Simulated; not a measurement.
Reactions of CH5GaOS (`C[O][GaH][SH]`).

Computed with an electronic-structure code on PBE0-D4/def2-TZVP structures; ΔE is electronic, products minus reactants. CCSD(T)/CBS adds triple-zeta CCSD(T) − MP2 to the extrapolated MP2 energy (def2 sets, frozen cores). This one scheme is used for every species. Double bonds are as drawn, so ΔE can hold a change between cis and trans. Functionals use def2-TZVPP. Open shells (•) are unrestricted, without spin–orbit coupling. Elements past krypton have def2 core potentials. For Ga, Te outer-core shells are correlated without core-valence functions, which leaves a few kJ/mol of doubt a bond. Scalar relativity is left out up to krypton. One conformer a species, not always the lowest.

| reaction | PBE-D4 (eV) |
| --- | --- |
| `C[O][GaH][SH]` + `C/C=[CH]/[AlH2]` → `C/C=[CH]\[GaH][SH]` + `C[O][AlH2]` | -0.61 |
| `C[O][GaH][SH]` + `CB[TeH]` → `CB[Te]C` + `[OH][GaH][SH]` | -0.65 |
| `C[O][GaH][SH]` + `[SiH3]OBS` → `CB(S)O[SiH3]` + `[OH][GaH][SH]` | -1.09 |
| `C[O][GaH][SH]` + `O=C1C[SiH]1O` → `C[O][Ga]([OH])[SH]` + `O=C1C[SiH2]1` | 0.40 |
| `C[O][GaH][SH]` + `SC1=C[SiH2]1` → `C[O][Ga]([SH])[SH]` + `C1=C[SiH2]1` | -0.93 |
| `C[O][GaH][SH]` + `[OH][GaH][F]` → `C[O][GaH][OH]` + `[F][GaH][SH]` | -0.02 |
| `C[O][GaH][SH]` + `CC(C)(F)S` → `C[O][Ga]([CH3])[SH]` + `CC(F)S` | -0.32 |
| `C[O][GaH][SH]` + `C[NH][Al]([CH3])[F]` → `C[NH][GaH][SH]` + `C[O][Al]([CH3])[F]` | -0.27 |
| `C[O][GaH][SH]` + `F[C](F)F`• → `C[O][Ga][SH]`• + trifluoromethane | -1.26 |
| `C[O][GaH][SH]` + `C[SiH](O)P` → `C[O][GaH][CH3]` + `O[SiH](P)S` | 0.37 |

(1) Give the CCSD(T)/CBS values in the same order. (Best estimate.)

Largest T1 diagnostic: 0.017, for `O=C1C[SiH2]1`.

Results:

(1) The program gave: -0.67, -0.74, -1.14, 0.35, -1.12, -0.03, -0.32, -0.33, -1.22, 0.37 eV.

Wall-clock times of runs on species here (4 to 12 atoms): PBE-D4/def2-TZVPP single point (30 runs), 0.65 to 16 s each on 2 to 4 threads, plus one NVIDIA H100 GPU for one of the runs; PBE0-D4/def2-TZVP vibrational analysis (24 runs), 11 s to 4.3 min each on 2 to 4 threads, plus one NVIDIA H100 GPU for 2 of the runs. They ran on various AMD EPYC, Arm Neoverse and Intel Xeon processors (where recorded). Some hosts and some GPUs were shared, so the times are rough. The program was a development build.
